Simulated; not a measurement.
Input (CCSDT(Q)/cc-pV(D+d)Z): A basis named .json is the Basis Set Exchange file of that set.

Input:
```yaml
crystal:
  periodic: [false, false, false]
  atoms:
    - {symbol: B, position_ang: [-1.22123522, -0.68588310, -0.04231406]}
    - {symbol: H, position_ang: [-1.23478056, -1.20606161, 1.04133452]}
    - {symbol: H, position_ang: [-1.99614277, 0.22427186, -0.16959179]}
    - {symbol: H, position_ang: [-1.09212532, -1.41455805, -0.98419430]}
    - {symbol: S, position_ang: [0.51567062, 0.35363890, 0.09348994]}
    - {symbol: H, position_ang: [1.45590305, -0.60504733, -0.00275255]}
    - {symbol: H, position_ang: [0.72259176, 0.77258825, -1.16906461]}
basis:
  gaussian:
    orbitals: cc-pV_D+d_Z.json
magnetization: {spin_polarized: false}
correlation: {method: ccsdt_q, electrons: outside_noble_gas}
```

Output:

```
Functional definition: HF
integrals: 0.05 GiB planned
1192 factors; integrals over basis functions are off by at most 1.9e-7 eV
mean field: 0.17 GiB planned
mean field evaluation 1: about -11565.7793 eV, gradient 1.9e1 eV
mean field evaluation 2: about -11565.7806 eV, gradient 1.9e1 eV
mean field evaluation 4: about -11567.3306 eV, gradient 1.9e0 eV
mean field evaluation 8: about -11567.3490 eV, gradient 3.8e-5 eV
mean field evaluation 16: about -11567.3480 eV, gradient 3.9e-1 eV
mean field -11567.34900448 eV, -425.0922352839 hartree, gradient 2.4e-6 eV, S^2 0.000000; 0 other end points of the search recorded, 0 dependent functions left out
6 core orbitals not correlated
reference -11567.34900448 eV, -425.0922352839 hartree; 7, 7 occupied and 49, 49 virtual orbitals, 1192 factors
second order -7.04640230 eV of doubles, -0.00000000 eV of singles
coupled cluster: 0.71 GiB planned
cycle   1  -7.93105420 eV  change   -8.8e-1 eV  update   7.4e-2
cycle   2  -8.41348713 eV  change   -4.8e-1 eV  update   2.8e-2
cycle   3  -8.47352009 eV  change   -6.0e-2 eV  update   9.8e-3
cycle   4  -8.46902186 eV  change    4.5e-3 eV  update   3.1e-3
cycle   5  -8.46956319 eV  change   -5.4e-4 eV  update   1.3e-3
cycle   6  -8.46938098 eV  change    1.8e-4 eV  update   4.7e-4
cycle   7  -8.46913272 eV  change    2.5e-4 eV  update   2.0e-4
cycle   8  -8.46922604 eV  change   -9.3e-5 eV  update   7.2e-5
cycle   9  -8.46928557 eV  change   -6.0e-5 eV  update   2.4e-5
cycle  10  -8.46926732 eV  change    1.8e-5 eV  update   8.7e-6
cycle  11  -8.46925996 eV  change    7.4e-6 eV  update   3.4e-6
cycle  12  -8.46926204 eV  change   -2.1e-6 eV  update   1.1e-6
cycle  13  -8.46926330 eV  change   -1.3e-6 eV  update   4.4e-7
cycle  14  -8.46926415 eV  change   -8.6e-7 eV  update   1.6e-7
perturbative correction -0.01100826 eV, -0.0004045461 hartree
Total energy: -11575.82927689 eV, -425.4038795468 hartree
```
